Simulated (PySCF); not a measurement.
Dipole moment (D) of eight silicon and germanium compounds: PBE beside r2SCAN, computed with PySCF for isolated molecules in the bases named; differences from unrounded values. The eight are the first of their class met in an unordered collection, after screening for sound electronic states; none was chosen by its value, except that the dipole had to exceed 0.05 D. Each molecule has one DFT geometry for both levels.

```json
[
 {"molecule": "Si(Cl)(Me)2(NH2) (C₂H₈ClNSi), SMILES C[Si](C)(N)Cl", "basis": "def2-TZVP", "r2SCAN": "1.91", "PBE": "1.87", "difference": "-0.04"},
 {"molecule": "Si(H)2(Me)(NHMe) (C2H9NSi), SMILES CN[SiH2]C", "basis": "def2-TZVP", "r2SCAN": "0.90", "PBE": "0.90", "difference": "0.00"},
 {"molecule": "H7NO2Si2, SMILES N[Si](O)(O)[SiH3]", "basis": "def2-TZVP", "r2SCAN": "3.24", "PBE": "3.19", "difference": "-0.05"},
 {"molecule": "C₃H₆O₂Si, SMILES C#C[Si](C)(O)O", "basis": "def2-TZVP", "r2SCAN": "0.29", "PBE": "0.33", "difference": "0.04"},
 {"molecule": "C₂H₉FOSi₂, SMILES C[Si@@H]([C@H](F)[SiH3])O", "basis": "def2-TZVP", "r2SCAN": "2.01", "PBE": "1.92", "difference": "-0.08"},
 {"molecule": "C₃H₁₃NSi₂, SMILES CCC(N)([SiH3])[SiH3]", "basis": "def2-TZVP", "r2SCAN": "0.91", "PBE": "0.91", "difference": "0.00"},
 {"molecule": "C3H9NSi, SMILES C/N=C/[SiH2]C", "basis": "def2-TZVP", "r2SCAN": "0.77", "PBE": "0.76", "difference": "-0.01"},
 {"molecule": "C2H6N2OSi, SMILES N[Si@@H]1COC=N1", "basis": "def2-TZVP", "r2SCAN": "1.75", "PBE": "1.74", "difference": "-0.01"}
]
```

PBE lies below r2SCAN in 5 and above it in 1 of the eight; the mean signed difference is -0.02 and the largest -0.08 D.
